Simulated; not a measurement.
Intended: Cl₄Te, singlet, geometry from GFN2-xTB (all electrons, no relativity), B3LYP/STO-3G run with an electronic-structure code.

Here is a job for the program.
Input:
```yaml
crystal:
  atoms:
    - {symbol: Te, position_ang: [-0.00534842, 0.01223355, 0.48327654]}
    - {symbol: Cl, position_ang: [1.16596908, -1.49075955, -0.82644836]}
    - {symbol: Cl, position_ang: [1.90421897, 1.50336856, 0.12041395]}
    - {symbol: Cl, position_ang: [-1.14657041, 1.44638856, -0.92639152]}
    - {symbol: Cl, position_ang: [-1.90725777, -1.49641785, 0.15416827]}
basis:
  gaussian:
    orbitals: STO-3G
hamiltonian:
  xc: b3lyp
```

It wrote (shortened):

```
Error: YAML parse error: error: line 2 column 3: crystal: missing field `lattice` (a structure is typed as `lattice` and `atoms`, a molecule's as `atoms` in Å alone, or read from a run's directory, `checkpoint`)
 --> <input>:2:3
  |
1 | crystal:
2 |   atoms:
  |   ^ crystal: missing field `lattice` (a structure is typed as `lattice` and `atoms`, a molecule's as `atoms` in Å alone, or read from a run's directory, `checkpoint`)
3 |     - {symbol: Te, position_ang: [-0.00534842, 0.01223355, 0.483276…
4 |     - {symbol: Cl, position_ang: [1.16596908, -1.49075955, -0.82644…
  |
```

### Question
What went wrong, and how is it mended?

### Answer
periodic was left out. The program stops before any SCF cycle: `Error: YAML parse error: error: line 2 column 3: crystal: missing field 'lattice' (a structure is typed as 'lattice' and 'atoms', a molecule's as 'atoms' in Å alone, or read from a run's directory, 'checkpoint')`. Mend: periodic: [false, false, false].
```diff
 crystal:
+  periodic: [false, false, false]
   atoms:
```
The mended run converges to -8369.98578 Eh.
